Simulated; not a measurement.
Reactions of `C=C(F)CF`.

Computed with an electronic-structure code on PBE0-D4/def2-TZVP structures; ΔE is electronic, products minus reactants. CCSD(T)/CBS adds triple-zeta CCSD(T) − MP2 to the extrapolated MP2 energy (def2 sets, frozen cores). This one scheme is used for every species, atoms too. Functionals use def2-TZVPP. Open shells (•) are unrestricted, without spin–orbit coupling. Spin–orbit coupling would lower the free atoms: a little for C, F. Each species was taken in one conformer, which may not be the lowest.

| reaction | ωB97X-V (kJ/mol) | CCSD/CBS(def2) (kJ/mol) | CCSD(T)/CBS(def2) (kJ/mol) |
| --- | --- | --- | --- |
| `C=C(F)CF` + `OC(F)F` → `FCOC(F)F` + `C=CF` | 34 | 37 | 37 |
| `C=C(F)CF` → `C=CC(F)F` | -22 | -25 | -25 |
| `C=C(F)CF` → `C=C(F)F` + `[CH2]` (triplet) | 431 | 413 | 423 |
| `C=C(F)CF` + NH₃ → `C=C(N)CF` + H–F | -27 | -35 | -37 |
| `C=C(F)CF` + H₂S → `C=C(S)CF` + H–F | -18 | -32 | -37 |
| `C=C(F)CF` + `N[SiH3]` → `C=C(F)N[SiH3]` + fluoromethane | 0 | 5 | 4 |
| `C=C(F)CF` → `C=CF` + `[CH]F` | 387 | 377 | 379 |
| `C=C(F)CF` + `CC(O)F` → `CC(F)OCF` + `C=CF` | 17 | 21 | 20 |
| `C=C(F)CF` → 3 C• + 2 F• + 4 H• | 3674 | 3602 | 3664 |
| `C=C(F)CF` + HCl → `C=C(F)CCl` + H–F | -14 | -24 | -28 |

Largest T1 diagnostic: 0.018, for `[CH]F`.

Wall-clock times of runs on species here (2 to 12 atoms): PBE0-D4/def2-TZVPP single point (20 runs), 0.15 to 12 s each; PBE0-D4/def2-TZVP vibrational analysis (18 runs), 1.2 s to 6.2 min each. They ran on 2 to 4 threads of various AMD EPYC, Arm Neoverse and Intel Xeon processors (where recorded). Some hosts were shared, so the times are rough. The program was a development build.
